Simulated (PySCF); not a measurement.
CH7ClOSi3, SMILES Cl[Si@H]1[SiH2][C@@H](O)[SiH2]1.

Geometry optimised at PBE-D3(BJ)/def2-SVP. The structure was generated by enumeration; whether it is a known compound was not checked. The values are those of a single conformer.

Two levels are set side by side: PBE/def2-TZVP (PySCF) and ωB97X/def2-TZVP (PySCF). Same geometry, gas phase. Differences are taken from unrounded values.

| quantity | PBE |
|---|---|
| orbital gap (eV) | 4.15 |
| highest occupied level (eV) | -6.21 |
| lowest empty level (eV) | -2.06 |
| dipole moment (D) | 2.06 |
| mean polarisability (bohr³) | 116.6 |

Task: These are the PBE values. What does ωB97X give? (The exact figures need the calculation; the answer reports its results.)

Result: 
| quantity | ωB97X | PBE minus ωB97X |
|---|---|---|
| orbital gap (eV) | 10.30 | -6.15 |
| highest occupied level (eV) | -9.42 | 3.21 |
| lowest empty level (eV) | 0.88 | -2.94 |
| dipole moment (D) | 2.29 | -0.23 |
| mean polarisability (bohr³) | 109.8 | 6.7 |

Without exact exchange PBE keeps part of each electron's self-repulsion, which lifts occupied levels and narrows the gap. Loosely held outer electrons make PBE densities more polarisable. Differences between two approximate levels are no errors against the true value.

Rough cost on one machine, each run with all the roots and properties that it gave: ωB97X against PBE within a factor of 2.
